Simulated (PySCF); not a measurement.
# Deuteron quadrupole couplings in `COCP(C)(C)=S`

Compound: C4H11OPS.
Atom-mapped SMILES: `[CH3:1][O:2][CH2:3][P:4]([CH3:5])([CH3:6])=[S:7]` (hydrogens: H8, H9, H10 on C1; H11, H12 on C3; H13, H14, H15 on C5; H16, H17, H18 on C6)

Cartesian coordinates in Å at the GFN2-xTB level; atoms count from 1:
```
atom  x, y, z in Å
C1     2.6818    0.0030    0.0250
O2     1.2948   -0.1711    0.1890
C3     0.5397    0.6480   -0.6607
P4    -1.2564    0.3246   -0.3478
C5    -1.4166    0.5857    1.4597
C6    -1.3945   -1.4909   -0.5601
S7    -2.4077    1.4067   -1.4728
H8     2.9784    1.0351    0.2461
H9     3.1664   -0.6738    0.7261
H10    2.9922   -0.2421   -0.9976
H11    0.7350    1.7184   -0.4823
H12    0.7489    0.4448   -1.7242
H13   -0.6519    0.0235    1.9898
H14   -2.4108    0.2639    1.7681
H15   -1.3124    1.6509    1.6632
H16   -0.6309   -1.9963    0.0258
H17   -2.3891   -1.8005   -0.2411
H18   -1.2755   -1.7235   -1.6178
```

Level: PBE0/pcSseg-1 (PySCF, non-relativistic); Q(2H) = 0.00286 b; rigid geometry, the same for H and D, with no vibrational averaging.

Question: Rank these positions by the coupling χzz of a deuteron there, largest first.
A. H11 (methylene hydrogen)
B. H10 (methyl hydrogen)
C. H14 (methyl hydrogen)

Answer: C (210 kHz), B (195 kHz), A (188 kHz).

Question: Tabulate Vzz, the asymmetry η and χzz = 234.96 MHz × Q × Vzz for every hydrogen position.

Answer: 
| atom | bonded to | bond length (Å) | Vzz (au) | η | χzz (kHz) |
| --- | --- | --- | --- | --- | --- |
| H8 | C1 | 1.096 | 0.2898 | 0.08 | 195 |
| H9 | C1 | 1.088 | 0.3061 | 0.07 | 206 |
| H10 | C1 | 1.096 | 0.2896 | 0.08 | 195 |
| H11 | C3 | 1.103 | 0.2791 | 0.06 | 188 |
| H12 | C3 | 1.103 | 0.2789 | 0.06 | 187 |
| H13 | C5 | 1.087 | 0.3139 | 0.01 | 211 |
| H14 | C5 | 1.090 | 0.3121 | 0.02 | 210 |
| H15 | C5 | 1.089 | 0.3115 | 0.02 | 209 |
| H16 | C6 | 1.087 | 0.3139 | 0.01 | 211 |
| H17 | C6 | 1.089 | 0.3121 | 0.02 | 210 |
| H18 | C6 | 1.089 | 0.3115 | 0.02 | 209 |

Question: How does χzz go with the bond length over the 11 C–H bonds?

Answer: A straight-line fit has a slope of -15.8 kHz for each 0.01 Å, with a correlation coefficient of -0.98, over lengths from 1.087 to 1.103 Å. The longer bonds have the smaller couplings here.

Question: Give the 2H NMR doublet splittings at H8 for a magnetic field along the z, y and x axes of the gradient: 3χ/2, 3χ(1 + η)/4, 3χ(1 − η)/4.

Answer: With |χ| = 194.8 kHz and η = 0.084: 292, 158 and 134 kHz, to first order and without motion.

One conformer (not necessarily the lowest) at the GFN2-xTB geometry, without solvent, vibrations or thermal averaging. GFN2-xTB bond lengths can be off by several hundredths of an ångström, more for odd bonds, and the gradients follow them. With a basis this small, the couplings can be 20 % off.

Time and hardware: the PBE0/pcSseg-1 NMR shielding run behind this (18 atoms in its input) took 29 s of wall time on one thread of Arm Neoverse V1, with a peak memory of 0.84 GiB. The host was shared with other jobs.
